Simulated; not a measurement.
`C[Se][AlH2]`. The species carries charge 0 and has multiplicity 1.

| atom | x (Å) | y (Å) | z (Å) |
| --- | --- | --- | --- |
| C1 | -0.298 | 1.162 | 0.806 |
| Se2 | -1.369 | -0.072 | -0.283 |
| Al3 | 0.309 | -1.459 | -1.024 |
| H4 | -0.671 | 1.124 | 1.827 |
| H5 | -0.421 | 2.165 | 0.403 |
| H6 | 0.752 | 0.879 | 0.784 |
| H7 | 1.784 | -1.140 | -0.538 |
| H8 | -0.086 | -2.658 | -1.975 |

Problem. What are the harmonic wavenumbers in cm⁻¹ at PBE0-D4/def2-TZVP (finite differences of forces, unscaled)? (Best estimate.)

Solution. The calculation gave: 80, 154, 240, 397, 466, 564, 605, 752, 923, 927, 1309, 1464, 1470, 1922, 1949, 3079, 3181, 3183.

Problem. Is this a minimum?

Solution. Yes, all 18 modes are real.

Problem. Give the ideal-gas thermochemistry at 298.15 K and 1 bar (rigid rotor, harmonic oscillator; point group Cs, symmetry number 1).

Solution. Zero-point energy 135.6 kJ/mol; H(298) − E = 153.4 kJ/mol; entropy 324.5 J/(mol·K), of which translation 168.9, rotation 107.3, vibration 48.3; G(298) − E = 56.7 kJ/mol. Modes under 100 cm⁻¹ are hindered rotations or soft bends, so the harmonic entropy is rough.

Problem. And at 400, 500, 600, 800 and 1000 K?

Solution. 
| T (K) | H − E (kJ/mol) | S (J/mol/K) | G − E (kJ/mol) |
| --- | --- | --- | --- |
| 400 | 162.9 | 351.7 | 22.2 |
| 500 | 173.4 | 375.1 | -14.1 |
| 600 | 184.9 | 396.0 | -52.7 |
| 800 | 210.3 | 432.5 | -135.7 |
| 1000 | 238.2 | 463.5 | -225.3 |

Wall times of runs on this molecule (8 atoms): PBE0-D4/def2-TZVP relaxation, 15 s; PBE0-D4/def2-TZVP vibrational analysis, 98 s. They ran on 2 threads (processor not recorded). The program was a development build.
